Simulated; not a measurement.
Results of a calculation; reference values are marked as such.
Rh4+, 41 electrons, occupied as [Kr] 4d5. Level of theory: Dirac Kohn-Sham, revPBE, spin-unpolarised, spherical densities, finite nucleus; open shells fill j = l - 1/2 first; Fermi nuclear charge, rms radius 4.4945 fm (a radial shooting solver on a logarithmic mesh with Libxc functionals).

X-ray form factor f0, the Fourier transform of the density (f0(0) = 41):

| sin(theta)/lambda (1/angstrom) | f0 (electrons) |
|---|---|
| 0.05 | 40.585 |
| 0.1 | 39.401 |
| 0.15 | 37.611 |
| 0.2 | 35.431 |
| 0.25 | 33.083 |
| 0.3 | 30.748 |
| 0.4 | 26.569 |
| 0.5 | 23.305 |
| 0.6 | 20.845 |
| 0.8 | 17.291 |
| 1 | 14.413 |
| 1.25 | 11.292 |
| 1.5 | 8.899 |
| 2 | 6.278 |

Run time: the calculation behind this needed 0.06 s of wall time on one thread (processor not recorded).
